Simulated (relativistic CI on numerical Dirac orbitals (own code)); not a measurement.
Radial Dirac CI calculation of Og III.

Command:

```sh
python run_levels.py task.json out
```

Input:

```
atom Og  Z=118  charge=2  electrons=116
nucleus A=295  rms_radius_fm=6.1352
hamiltonian dirac-coulomb  breit=on  qed=on  c_scale=1.25
orbitals kli  potential=per-configuration
slater_scale 1
correlation none
mixing on
grid step=0.0125 r_max=107.9
scf mixing=0.4 start=green max_iterations=150 tolerance=2e-08 node_fill=0.05
configurations
  [Rn] 5f14 6d10 7s2 7p4
  [Rn] 5f14 6d10 7s2 7p3 7d
end
```

Output:

```
SCF 1: [Rn] 5f14 6d10 7s2 7p4
 iter      energy (Ha)   residual   last orbital (Ha)
    1    -50658.314259   2.39e+00     -1.34240
    2    -50687.508095   1.10e+00     -0.98200
    3    -50691.403821   3.99e-01     -0.90904
    4    -50691.933796   5.24e-02     -0.93615
    5    -50691.933657   1.61e-02     -0.92861
    6    -50691.934366   5.46e-03     -0.92627
    7    -50691.935841   1.37e-03     -0.92825
    8    -50691.935541   2.73e-04     -0.92779
    9    -50691.935602   3.31e-05     -0.92783
   10    -50691.935606   1.29e-06     -0.92784
   11    -50691.935606   4.32e-07     -0.92785
   12    -50691.935606   2.24e-09     -0.92785
SCF 2: [Rn] 5f14 6d10 7s2 7p3 7d
 iter      energy (Ha)   residual   last orbital (Ha)
    1    -50658.175563   2.38e+00     -0.67281
    2    -50687.019442   1.10e+00     -0.51052
    3    -50690.909618   4.00e-01     -0.48160
    4    -50691.437597   4.91e-02     -0.49252
    5    -50691.437756   1.68e-02     -0.48927
    6    -50691.438452   5.68e-03     -0.48739
    7    -50691.439867   1.12e-03     -0.48825
    8    -50691.439734   2.96e-04     -0.48813
    9    -50691.439681   7.91e-05     -0.48807
   10    -50691.439695   5.69e-07     -0.48809
   11    -50691.439695   1.08e-07     -0.48809
   12    -50691.439695   4.31e-09     -0.48809
orbital energies (Ha): 6s -7.1449  6p1/2 -5.6437  6p3/2 -4.3935  6d3/2 -2.3170  6d5/2 -2.1520  7s -1.4959  7p1/2 -1.1079  7p3/2 -0.9278
configuration averages (Ha): Dirac-Coulomb, Breit, QED
  7p4                         -50691.935606   55.174372   43.957324
  7p3 7d                      -50691.439695   55.173372   43.956996
levels: no., configuration, term, J, E (cm-1), weight
   1 7p4                    3P   2                0.0  0.76
   2 7p4                    1S   0            12183.0  0.52
   3 7p4                    3P   1            38778.5  1.00
   4 7p4                    1D   2            45987.2  0.76
   5 7p3 7d                 3D*  2            86803.9  0.32
   6 7p3 7d                 5D*  3            88295.9  0.38
   7 7p3 7d                 5D*  0            89519.0  0.49
   8 7p3 7d                 5D*  4            89710.8  0.45
   9 7p3 7d                 5D*  1            90210.9  0.49
  10 7p4                    3P   0            92113.1  0.52
  11 7p3 7d                 3D*  2            94174.0  0.32
  12 7p3 7d                 3D*  3           104203.8  0.28
  13 7p3 7d                 3D*  1           106080.5  0.61
  14 7p3 7d                 3D*  1           123470.8  0.59
lowest total energy -50592.940773 Ha
end: converged
```

Against the reference input this run has: speed of light × 1.25. The reference run ends at -54638.155969 Ha with Breit and QED terms. With a changed speed of light or nuclear radius the levels are not those of the real ion, and the QED model is not rescaled.

With so few configurations and no correlation, terms lie too far apart (by 10 to 50 % or more near neutrality), their order can be wrong, and levels of other configurations are missing.
